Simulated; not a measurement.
Values are calculated unless marked as measured or tabulated.
Gd II, 63 electrons, occupied as [Xe] 4f7 5d1 6s1. Level of theory: Dirac Kohn-Sham, PBEsol, spin-unpolarised, spherical densities, finite nucleus; open shells are shared between the two j in proportion to 2j + 1; Fermi nuclear charge, rms radius 5.1569 fm (a radial shooting solver on a logarithmic mesh with Libxc functionals).

Unscreened Slater integrals over Kohn-Sham orbitals (eV). Large and small components are both included.

F0(5d5/2,5d5/2): 9.5867
F2(5d5/2,5d5/2): 4.8306
F4(5d5/2,5d5/2): 3.1313
F0(5d5/2,5d3/2): 9.7085
F2(5d5/2,5d3/2): 4.8922
G2(5d5/2,5d3/2): 4.8898
G4(5d5/2,5d3/2): 3.1710
F0(5d5/2,6s1/2): 7.6095
G2(5d5/2,6s1/2): 2.4972
F0(5d5/2,4f7/2): 12.528
F2(5d5/2,4f7/2): 2.9441
F4(5d5/2,4f7/2): 1.4217
G1(5d5/2,4f7/2): 1.4766
G3(5d5/2,4f7/2): 1.1401
G5(5d5/2,4f7/2): 0.85466
F0(5d3/2,5d3/2): 9.8355
F2(5d3/2,5d3/2): 4.9604
F0(5d3/2,6s1/2): 7.6607
G2(5d3/2,6s1/2): 2.4059
F0(5d3/2,4f7/2): 12.819
F2(5d3/2,4f7/2): 3.0905
G3(5d3/2,4f7/2): 1.2188
G5(5d3/2,4f7/2): 0.91210
F0(6s1/2,6s1/2): 6.7222
F0(6s1/2,4f7/2): 8.7378
G3(6s1/2,4f7/2): 0.32836
F0(4f7/2,4f7/2): 29.284
F2(4f7/2,4f7/2): 13.682
F4(4f7/2,4f7/2): 8.5383
F6(4f7/2,4f7/2): 6.1299

The run behind this took 0.2 s on one thread (processor not recorded).
